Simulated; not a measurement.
Reactions of `[CH3][Mg][O][SiH3]`.

Isolated molecules relaxed with PBE0-D4/def2-TZVP; ΔE leaves out vibrations. CCSD(T)/CBS adds triple-zeta CCSD(T) − MP2 to the extrapolated MP2 energy (def2 sets, frozen cores). This one scheme is used for every species. Functionals use def2-TZVPP. For Ge, Mg, Sc, Se outer-core shells are correlated without core-valence functions, which leaves a few kJ/mol of doubt a bond. Scalar relativity is left out up to krypton. Each species was taken in one conformer, which may not be the lowest.

```tsv
reaction	r2SCAN-D4 (kcal/mol)	B2PLYP (kcal/mol)
`[CH3][Mg][O][SiH3]` + `[CH3][Sc]([NH2])[O][SiH3]` → `[SiH3][O][Mg][O][SiH3]` + `[CH3][Sc]([CH3])[NH2]`	15.2	16.6
`[CH3][Mg][O][SiH3]` + `[SiH3][N]([SiH3])[GeH]` → `[SiH3][O][Mg][N]([SiH3])[SiH3]` + `[CH3][GeH]`	-1.1	-0.4
`[CH3][Mg][O][SiH3]` + `N=C[SeH]` → `[SiH3]/N=C\[SeH]` + `[CH3][Mg][OH]`	17.3	18.7
`[CH3][Mg][O][SiH3]` + CH₃OH → `C[O][Mg][CH3]` + `O[SiH3]`	9.1	9.1
```

(1) Give the CCSD(T)/CBS values in the same order. (Best estimate.)

Largest T1 diagnostic: 0.014, for `[SiH3][N]([SiH3])[GeH]`.

Answers

(1) The calculation gave: 14.9, -1.5, 19.1, 9.9 kcal/mol.

Wall times of runs on species here: PBE0-D4/def2-TZVP vibrational analysis (12 runs), 21 s to 2.8 min each. They ran on 2 to 4 threads of various AMD EPYC and Arm Neoverse processors (where recorded), plus one NVIDIA H100 GPU for 2 of the runs. Some shared hosts and GPUs; development build.
